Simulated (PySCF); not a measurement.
Isomers of C6H9NOSi, one GFN2-xTB conformer each. Single-point energies are computed at PBE0/pcSseg-1 (PySCF, gas phase, no added dispersion term), electronic only.

Question: Rank them by PBE0/pcSseg-1 energy, lowest first (kcal/mol).
A. `[CH2:1]=[CH:2][CH2:3][O:4][SiH2:5]/[CH:6]=[CH:7]\[C:8]#[N:9]` with C1–C2–C3–O4 -121°, C2–C3–O4–Si5 164°, C3–O4–Si5–C6 -85°, O4–Si5–C6–C7 32°
B. `[CH:1]#[C:2][C@@H:3]1[C:4](=[O:5])[NH:6][SiH2:7][C@@H:8]1[CH3:9]` with C2–C3–C4–O5 86°, C3–C4–N6–Si7 -7°, C4–N6–Si7–C8 -11°, N6–Si7–C8–C9 150°
C. `[O:1]=[CH:2][NH:3][C:4]1=[CH:5][SiH2:6][CH:7]=[CH:8][CH2:9]1` with O1–C2–N3–C4 0°, C2–N3–C4–C5 180°
D. `[N:1]#[C:2]/[CH:3]=[CH:4]/[SiH2:5][O:6][CH:7]1[CH2:8][CH2:9]1` with C3–C4–Si5–O6 -174°, C4–Si5–O6–C7 -69°, Si5–O6–C7–C8 19°
E. `[CH2:1]=[C:2]([C:3]#[N:4])[CH2:5][SiH2:6][C:7]([CH3:8])=[O:9]` with C1–C2–C5–Si6 -103°, C2–C5–Si6–C7 62°, C5–Si6–C7–C8 -158°
F. `[N:1]#[C:2][C@@H:3]1[CH2:4][C@H:5]([CH:6]=[O:7])[CH2:8][SiH2:9]1` with C4–C5–C6–O7 -89°, C2–C3–C4–C5 -94°, C3–C4–C5–C6 65°, C4–C5–C8–Si9 46°, C5–C8–Si9–C3 -25°
G. `[CH2:1]=[N:2][c:3]1[cH:4][cH:5][c:6]([SiH2:7][CH3:8])[o:9]1` with C1–N2–C3–C4 -179°, C5–C6–Si7–C8 3°

Answer: C (0.0), F (7.9), B (9.1), G (12.8), E (22.0), A (23.3), D (25.7).

As drawn, the lowest has a C=O bond, an N–H bond and a C(=O)–N unit, which the highest lacks; the highest has a three-membered ring, a C≡N group and an Si–O bond, which the lowest lacks. Neighbours under 2.5 kcal/mol apart (N#C[C@@H]1C[C@H](C=O)C[SiH2]1 and C#C[C@@H]1C(=O)N[SiH2][C@@H]1C; C=C(C#N)C[SiH2]C(C)=O and C=CCO[SiH2]/C=C\C#N; C=CCO[SiH2]/C=C\C#N and N#C/C=C/[SiH2]OC1CC1) can change places with a better method, another conformer or zero-point energy. GFN2-xTB itself gives, in the same order: 13.3, 18.5, 0.0, 8.1, 45.3, 23.3, 14.2. GFN2-xTB puts C#C[C@@H]1C(=O)N[SiH2][C@@H]1C lowest instead; measured from each level's own lowest isomer, the values differ by up to 23.3 kcal/mol (C=C(C#N)C[SiH2]C(C)=O: 45.3 against 22.0).

Which frontier levels, dipoles and rotational constants go with these structures?

| SMILES | HOMO (eV, PBE0/pcSseg-1) | LUMO (eV) | dipole (D) | A, B, C (MHz) |
| --- | --- | --- | --- | --- |
| O=CNC1=C[SiH2]C=CC1 | -6.84 | -0.56 | 2.28 | 3166, 852.5, 679.6 |
| N#C[C@@H]1C[C@H](C=O)C[SiH2]1 | -7.81 | -1.26 | 5.62 | 1964, 1422, 1256 |
| C#C[C@@H]1C(=O)N[SiH2][C@@H]1C | -7.24 | 0.03 | 3.82 | 1655, 1489, 1020 |
| C=Nc1ccc([SiH2]C)o1 | -6.38 | -1.47 | 1.42 | 3751, 737.2, 623.0 |
| C=C(C#N)C[SiH2]C(C)=O | -7.09 | -1.49 | 3.05 | 2090, 854.4, 783.8 |
| C=CCO[SiH2]/C=C\C#N | -7.65 | -1.95 | 2.71 | 1798, 1054, 713.3 |
| N#C/C=C/[SiH2]OC1CC1 | -7.72 | -2.00 | 4.00 | 3087, 583.0, 520.6 |

Time and hardware: 7 timed runs behind this (PBE0/pcSseg-1 NMR shielding; inputs of 18 atoms) took 33 to 86 s of wall time each (median 53 s), on one thread of various Arm Neoverse and Intel Xeon processors. The hosts were shared with other jobs, which can slow a run.
